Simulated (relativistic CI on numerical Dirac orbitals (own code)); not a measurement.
**Fm XL: sensitivity of the levels to the model**

Base calculation: Dirac-Coulomb-Breit CI, orbitals from a KLI potential per configuration, model QED (radiative potential, 1s self-energy scaled to tabulated hydrogen-like ionisation energies), unscaled Slater integrals.

CI space (outside the closed core [Kr]): 4d10 4f14 5s, 4d10 4f14 5p, 4d10 4f14 5d, 4d10 4f13 5s2, 4d10 4f14 5f, 4d10 4f14 5g, 4d10 4f13 5s 5p, 4d10 4f13 5s 5d, 4d10 4f14 6s, 4d9 4f14 5s2, 4d10 4f14 6p, 4d10 4f13 5s 5f, 4d10 4f14 6d, 4d9 4f14 5s 5p, 4d10 4f13 5s 6s, 4d10 4f14 6f, 4d10 4f14 7s. Double excitations out of closed p, d and f shells are left out; levels of such configurations are missing from the list, as are those of other unlisted configurations, and high levels can miss mixing partners.

Variants: (1) P86 correlation estimate; (2) QED terms removed. Shifts of the energy above 4d10 4f14 5s 2S_1/2, in eV, for the lowest level and the first level of each name with at least 55 % of one term (blank where a level changes its place among those of its configuration and J or its character, or is not in the variant):

| Level | Base | Δ(1) | Δ(2) |
| --- | --- | --- | --- |
| 4d10 4f14 5s 2S_1/2 | 0.000 | 0.000 | 0.000 |
| 4d10 4f14 5p 2P°_1/2 | 85.929 | +0.276 | +1.139 |
| 4d10 4f14 5p 2P°_3/2 | 215.374 | +0.276 | +1.125 |
| 4d10 4f13 5s2 2F°_7/2 | 253.289 | +1.278 | -1.528 |
| 4d10 4f13 5s2 2F°_5/2 | 272.522 | +1.277 | -1.594 |
| 4d10 4f14 5d 2D_3/2 | 347.082 | +0.549 | +1.364 |
| 4d10 4f13 5s 5p 4G_5/2 | 348.323 | +1.522 | -0.459 |
| 4d10 4f14 5d 2D_5/2 | 370.984 | +0.531 | +1.365 |
| 4d10 4f13 5s 5p 4G_11/2 | 459.047 | +1.522 | -0.408 |
| 4d10 4f13 5s 5p 2D_3/2 | 460.788 | +1.522 | -0.408 |
| 4d10 4f13 5s 5p 4F_9/2 | 462.409 | +1.522 | -0.408 |
| 4d10 4f13 5s 5p 4D_1/2 | 476.863 | +1.522 | -0.472 |
| 4d10 4f13 5s 5p 4D_3/2 | 478.895 | +1.522 | -0.472 |
| 4d10 4f13 5s 5p 2F_5/2 | 495.137 | +1.522 | -0.472 |

At this charge energies of transitions that change n are usually good to better than 1 %, and those within a shell (Δn = 0) to a few per cent.

Ionisation energy from the two ground configurations alone: base 1595.44 eV; P86 correlation estimate 1596.27 eV; QED terms removed 1596.84 eV. The NIST ASD value (theoretical) is 1600 eV.

LS names give the leading component of a level, which can be under half, so a name can repeat, a term be missing and a line seem to break the LS rules.

Time and hardware: 3 timed runs behind this needed 1.1 to 1.3 s of wall time each, on one thread of Intel Xeon Platinum 8375C (Ice Lake). The hosts were shared with other jobs, which can slow a run.
